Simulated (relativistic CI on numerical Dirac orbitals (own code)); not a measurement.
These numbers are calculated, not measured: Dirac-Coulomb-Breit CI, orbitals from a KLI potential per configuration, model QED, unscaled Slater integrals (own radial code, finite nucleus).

Configurations in the expansion (outside the closed core [Kr] 4d10): 4f14.5s2.5p4, 4f14.5s.5p5, 4f14.5s2.5p3.5d, 4f14.5p6, 4f14.5s.5p4.5d, 4f14.5s2.5p3.5f, 4f14.5s2.5p3.5g, 4f14.5s.5p4.5f, 4f13.5s2.5p5, 4f14.5p5.5d, 4f14.5s.5p3.5d2, 4f14.5s2.5p2.5d.5f, 4f14.5s2.5p3.6s, 4f14.5s.5p4.5g, 4f14.5s2.5p3.6p, 4f14.5p5.5f, 4f14.5p5.6s, 4f13.5s2.5p4.5d, 4f14.5s.5p3.5d.6s, 4f14.5s2.5p2.5f.6s, 4f14.5s.5p4.6s, 4f14.5s2.5p3.6d, 4f14.5s2.5p2.5d2, 4f14.5s2.5p.5d3, 4f14.5s.5p2.5d3, 4f14.5s2.5p.5d2.5f, 4f14.5s2.5p.5d2.5g, 4f14.5s.5p2.5d2.5f, 4f14.5p4.5d2, 4f14.5p3.5d3, 4f14.5p3.5d2.5f, 4f14.5p3.5d2.5g, 4f14.5s2.5p2.6s2, 4f14.5s2.5p.5d.6s2, 4f14.5s.5p2.5d.6s2, 4f14.5s2.5p.5f.6s2, 4f14.5s2.5p.5g.6s2, 4f14.5s.5p2.5f.6s2. Double excitations out of closed p, d and f shells are left out; levels of such configurations are missing from the list, as are those of other unlisted configurations, and high levels can miss mixing partners. These lack a partner that the ground configuration has and come out too high: 4f13.5s2.5p4.5d, 4f14.5s2.5p3.6s, 4f14.5s.5p4.5g, 4f14.5s2.5p3.6p, 4f14.5s.5p4.6s.

At this charge energies of transitions that change n are usually good to better than 1 %, and those within a shell (Δn = 0) to a few per cent.

Outline of the computed level scheme of Md XXXVI. Lowest level of each configuration: 4f14.5s2.5p4 3P_2 at 0.000 eV; 4f14.5s2.5p3.5d 3D°_2 at 130.697 eV; 4f14.5s.5p5 3P°_2 at 217.025 eV; 4f14.5s2.5p2.5d2 3F_2 at 265.074 eV; 4f14.5s2.5p3.5f 3G_3 at 320.272 eV.

Some strong electric-dipole decays among the lowest 45 levels: 4f14.5s2.5p3.5d 3S°_1 → 4f14.5s2.5p4 3P_2 (3.7e+12 s⁻¹); 4f14.5s2.5p3.5d 3P°_2 → 4f14.5s2.5p4 3P_2 (3.4e+12 s⁻¹); 4f14.5s2.5p3.5d 3D°_1 → 4f14.5s2.5p4 1S_0 (3.3e+12 s⁻¹); 4f14.5s2.5p3.5d 3D°_3 → 4f14.5s2.5p4 3P_2 (3.1e+12 s⁻¹); 4f14.5s2.5p3.5d 1F°_3 → 4f14.5s2.5p4 1D_2 (1.1e+12 s⁻¹); 4f14.5s.5p5 1P°_1 → 4f14.5s2.5p4 3P_2 (9.1e+11 s⁻¹); 4f14.5s2.5p3.5d 3P°_2 → 4f14.5s2.5p4 3P_1 (8.7e+11 s⁻¹); 4f14.5s2.5p3.5d 3D°_3 → 4f14.5s2.5p4 3P_2 (8.5e+11 s⁻¹).

LS names give the leading component of a level, which can be under half, so a name can repeat, a term be missing and a line seem to break the LS rules.

Run time: the run behind this took 17 s on one thread of Arm Neoverse V2. The host was shared, so the time is rough.
